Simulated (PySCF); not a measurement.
Write Cartesian coordinates for `CC[C@](C)(F)C(=O)[O-]` as optimised with GFN2-xTB. (Charge -1.)

```
atom  x, y, z in Å
C1     1.9217    0.0790    0.5546
C2     0.6543   -0.7135    0.2573
C3    -0.3885    0.1380   -0.4650
C4    -1.6413   -0.6648   -0.7895
F5     0.1711    0.5505   -1.6890
C6    -0.7948    1.3995    0.4542
O7    -0.5455    2.5174    0.0125
O8    -1.3210    1.0519    1.5190
H9     1.6760    0.9322    1.1815
H10    2.6579   -0.5414    1.0681
H11    2.3562    0.4519   -0.3706
H12    0.1990   -1.0471    1.1914
H13    0.8991   -1.5954   -0.3498
H14   -1.3981   -1.6106   -1.2810
H15   -2.2838   -0.0797   -1.4453
H16   -2.1698   -0.8588    0.1401
```

Any rigid rotation of these coordinates is as good. Atoms count from 1 in this order. C6 (carboxylate carbon) is planar (angles 130.7°, 117.1° and 112.2°, sum 360.0°, 0.00 Å off the plane of its three neighbours). The 4 C–C bonds span 1.523 Å (C3–C4, drawn single) to 1.613 Å (C3–C6, drawn single), a spread of 0.090 Å. Of the pairs four or more bonds apart, C6···H9 is among the closest relative to their van der Waals radii: 2.62 Å, 90 % of the sum of Bondi's values.

Bonds between heavy atoms (Å): C1–C2 1.524, C2–C3 1.528, C3–C4 1.523, C3–F5 1.408, C3–C6 1.613, C6=O7 1.228, C6–O8 1.238.

Computed geometry: GFN2-xTB, gas phase.

Point group: C1 (no symmetry element, even within 0.4 Å). Whether it is a minimum is left open (no frequencies). Torsions: C1–C2–C3–C4 179°, C2–C3–C6–O7 117°.

One conformer stands for the species.

The PBE0/pcSseg-1 NMR shielding run behind this (16 atoms in its input) took 23 s of wall time on one thread (processor not recorded).
